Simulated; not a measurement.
`[CH3][AlH][CH2]Br` + H–F → `FCBr` + `[CH3][AlH2]`  (substitution at a C–Al bond)

Program: an electronic-structure code. Geometries: PBE0-D4/def2-TZVP. ΔE: electronic, gas phase. CCSD(T)/CBS adds triple-zeta CCSD(T) − MP2 to the extrapolated MP2 energy (def2 sets, frozen cores). This one scheme is used for every species. Functionals use def2-TZVPP. B3LYP here is the variant with VWN-RPA as its local correlation; programs differ in this. For Br outer-core shells are correlated without core-valence functions, which leaves a few kJ/mol of doubt a bond. Scalar relativity is left out up to krypton. One conformer a species, not always the lowest.

**Question.** Is it downhill or uphill in electronic energy at CCSD(T)/CBS, and by how much? (Estimate.)

**Answer.** Computed: Uphill: ΔE = +23.8 kcal/mol.

**Question.** What do these levels give: r2SCAN-D4, PBE0-D4, B3LYP-D4, ωB97X-V, r2SCAN, PBE0, B3LYP, SCS-MP2/def2-TZVPP, CCSD(T)/def2-TZVPP, MP2/def2-QZVPP, MP2/CBS(def2), CCSD/CBS(def2)? (Best estimate.)

**Answer.** The calculation gave: r2SCAN-D4 19.7, PBE0-D4 20.9, B3LYP-D4 19.4, ωB97X-V 18.9, r2SCAN 19.4, PBE0 19.8, B3LYP 17.3, SCS-MP2/def2-TZVPP 21.8, CCSD(T)/def2-TZVPP 22.1, MP2/def2-QZVPP 25.6, MP2/CBS(def2) 26.3, CCSD/CBS(def2) 23.3 kcal/mol.

Largest T1 diagnostic among the species: 0.009.

From PBE to PBE0 (25 % exact exchange), in def2-TZVPP and without D4, ΔE moves by +1.4 kcal/mol. The D4 term adds +2.0 kcal/mol with B3LYP and +1.2 kcal/mol with PBE0; it sums over pairs of atoms, weighted by their polarisabilities, and B3LYP, whose exchange is more repulsive, gets the larger term.

Wall times of runs on species here (2 to 10 atoms): PBE0-D4/def2-TZVPP single point (4 runs), 0.15 to 3.2 s each on 2 to 4 threads; wB97X-V/def2-TZVPP single point (4 runs), 0.4 to 8.5 s each on 2 to 4 threads; PBE0-D4/def2-TZVP relaxation (4 runs), 0.76 to 17 s each on 2 to 4 threads; CCSD(T)/def2-QZVPP single point (2 runs), 0.75 s to 6.2 min each on 2 threads. The processor was Arm Neoverse V1 (where recorded). Some hosts were shared, and the program was a development build.
